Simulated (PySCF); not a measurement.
# A parent and its derivatives

The calculation used TDDFT wB97X-D/def2-SVPD, vertical, gas phase, core orbitals frozen in the response (PySCF). Geometries: GFN2-xTB; one conformer of each isolated species. Triplets are in the Tamm–Dancoff approximation. 'Strongest' means the level of largest summed f among the lowest 8 singlets; it needn't be the same kind of state in each.

Parent: `CCNC(=O)[SiH2]N`, with lowest singlet excitation energy 4.81 eV, oscillator strength of the strongest level 0.07, mean static polarisability 83.1 au, HOMO–LUMO gap 10.16 eV. Its spectrum: 4.81 eV (f 0.003); 6.52 eV (f 0.075); 6.63 eV (f 0.024); 6.90 eV (f 0.047); 6.95 eV (f 0.038).

Q: How do these changes move the values? C replaced by Si (`N[SiH2]C(=O)NC[SiH3]`); ring closed by a new Si-C bond (`C[C@@H]1NC(=O)[Si@H]1N`); C-C bond made double (`C=CNC(=O)[SiH2]N`); C replaced by Si (`C[SiH2]NC(=O)[SiH2]N`).

A: 

| change | SMILES | Δ S1 (eV) | Δ f (strongest) | Δ α (au) | Δ gap (eV) |
| --- | --- | --- | --- | --- | --- |
| C replaced by Si | N[SiH2]C(=O)NC[SiH3] | +0.45 | -0.02 | +13.6 | +0.12 |
| ring closed by a new Si-C bond | C[C@@H]1NC(=O)[Si@H]1N | -0.25 | -0.02 | -4.5 | -0.46 |
| C-C bond made double | C=CNC(=O)[SiH2]N | -0.27 | +0.38 | +3.3 | -0.77 |
| C replaced by Si | C[SiH2]NC(=O)[SiH2]N | +0.10 | +0.01 | +11.9 | +0.35 |

S1 falls most with C-C bond made double (-0.27 eV), and it rises most with C replaced by Si (+0.45 eV). S1 is simply the lowest singlet of each species and needn't be the same kind of state throughout. Over these 4 changes the shifts of S1 and of the HOMO–LUMO gap correlate with r = 0.79.

Timing: 5 timed runs behind this (TDDFT wB97X-D/def2-SVPD; inputs of 15 to 17 atoms) needed 94 s to 1.9 min of wall time each (median 1.8 min), on one thread of Arm Neoverse N1 or Intel Xeon at 2.5 GHz. The hosts were shared, so the times are rough.
